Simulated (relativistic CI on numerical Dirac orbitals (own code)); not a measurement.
Radial Dirac CI calculation of B I.

Command:

```sh
python run_levels.py task.json out
```

Input:

```
atom B  Z=5  charge=0  electrons=5
nucleus A=11  rms_radius_fm=2.4060
hamiltonian dirac-coulomb  breit=on  qed=on  c_scale=1
orbitals kli  potential=per-configuration
slater_scale 1
correlation none
mixing on
grid step=0.0125 r_max=71.96
scf mixing=0.4 start=green max_iterations=150 tolerance=2e-08 node_fill=0.05
configurations
  [He] 2s2 2p
  [He] 2s 2p2
  [He] 2s2 3s
  [He] 2p3
  [He] 2s2 3p
end
```

Output:

```
SCF 1: [He] 2s2 2p
 iter      energy (Ha)   residual   last orbital (Ha)
    1       -24.523724   1.24e-01     -0.25912
    2       -24.531967   5.97e-02     -0.27279
    3       -24.534962   5.52e-03     -0.29631
    4       -24.535101   1.93e-03     -0.30371
    5       -24.535100   3.64e-04     -0.30401
    6       -24.535097   1.51e-05     -0.30393
    7       -24.535097   2.89e-06     -0.30392
    8       -24.535097   5.75e-08     -0.30392
    9       -24.535097   7.86e-09     -0.30392
SCF 2: [He] 2s 2p2
 iter      energy (Ha)   residual   last orbital (Ha)
    1       -24.328293   1.31e-01     -0.25912
    2       -24.336799   6.48e-02     -0.27118
    3       -24.340152   3.40e-03     -0.29109
    4       -24.340205   1.06e-03     -0.29454
    5       -24.340214   4.18e-04     -0.29508
    6       -24.340213   2.14e-05     -0.29484
    7       -24.340214   7.40e-06     -0.29485
    8       -24.340214   2.53e-07     -0.29485
    9       -24.340214   6.61e-09     -0.29485
SCF 3: [He] 2s2 3s
 iter      energy (Ha)   residual   last orbital (Ha)
    1       -24.346021   8.66e-02     -0.11154
    2       -24.354900   4.29e-02     -0.11323
    3       -24.358383   6.87e-03     -0.11406
    4       -24.358589   9.37e-04     -0.11374
    5       -24.358602   3.89e-04     -0.11363
    6       -24.358602   6.29e-06     -0.11364
    7       -24.358602   8.11e-06     -0.11365
    8       -24.358602   4.15e-07     -0.11365
    9       -24.358602   1.77e-08     -0.11365
SCF 4: [He] 2p3
 iter      energy (Ha)   residual   last orbital (Ha)
    1       -24.053263   1.35e-01     -0.25912
    2       -24.062108   6.59e-02     -0.26964
    3       -24.065307   2.65e-03     -0.28748
    4       -24.065337   7.05e-04     -0.28985
    5       -24.065347   3.59e-04     -0.29018
    6       -24.065347   7.29e-06     -0.28999
    7       -24.065346   1.31e-05     -0.28998
    8       -24.065346   1.92e-07     -0.28999
    9       -24.065346   2.09e-08     -0.28999
   10       -24.065346   5.23e-10     -0.28999
SCF 5: [He] 2s2 3p
 iter      energy (Ha)   residual   last orbital (Ha)
    1       -24.308278   6.21e-02     -0.08028
    2       -24.317530   3.32e-02     -0.07958
    3       -24.323212   2.75e-03     -0.07874
    4       -24.323346   8.14e-04     -0.07908
    5       -24.323389   7.46e-04     -0.07941
    6       -24.323364   4.62e-05     -0.07940
    7       -24.323364   2.68e-05     -0.07940
    8       -24.323362   8.06e-07     -0.07940
    9       -24.323362   6.73e-08     -0.07940
   10       -24.323362   7.87e-09     -0.07940
orbital energies (Ha): 1s -6.9207  2s -0.5205  2p1/2 -0.3040  2p3/2 -0.3039
configuration averages (Ha): Dirac-Coulomb, Breit, QED
  2s2 2p                         -24.535097    0.001490    0.000839
  2s 2p2                         -24.340214    0.001470    0.000820
  2s2 3s                         -24.358602    0.001485    0.000849
  2p3                            -24.065346    0.001451    0.000801
  2s2 3p                         -24.323362    0.001481    0.000847
levels: no., configuration, term, J, E (cm-1), weight
   1 2s2 2p                 2P*  1/2              0.0  0.95
   2 2s2 2p                 2P*  3/2             12.6  0.95
   3 2s 2p2                 4P   1/2          24498.9  1.00
   4 2s 2p2                 4P   3/2          24504.6  1.00
   5 2s 2p2                 4P   5/2          24511.1  1.00
   6 2s2 3s                 2S   1/2          45246.5  1.00
   7 2s2 3p                 2P*  1/2          53070.6  1.00
   8 2s2 3p                 2P*  3/2          53072.6  1.00
   9 2s 2p2                 2D   3/2          54286.6  1.00
  10 2s 2p2                 2D   5/2          54287.5  1.00
  11 2s 2p2                 2S   1/2          69177.9  1.00
  12 2s 2p2                 2P   1/2          84228.4  1.00
  13 2s 2p2                 2P   3/2          84236.6  1.00
  14 2p3                    4S*  3/2          94901.0  1.00
lowest total energy -24.562798 Ha
end: converged
```

Against the reference input this run has: end of the grid at 71.96 bohr. The reference run ends at -24.562798 Ha with Breit and QED terms. The change (end of the grid at 71.96 bohr) leaves the energy and the levels as they were.

With so few configurations and no correlation, terms lie too far apart (by 10 to 50 % or more near neutrality), their order can be wrong, and levels of other configurations are missing.
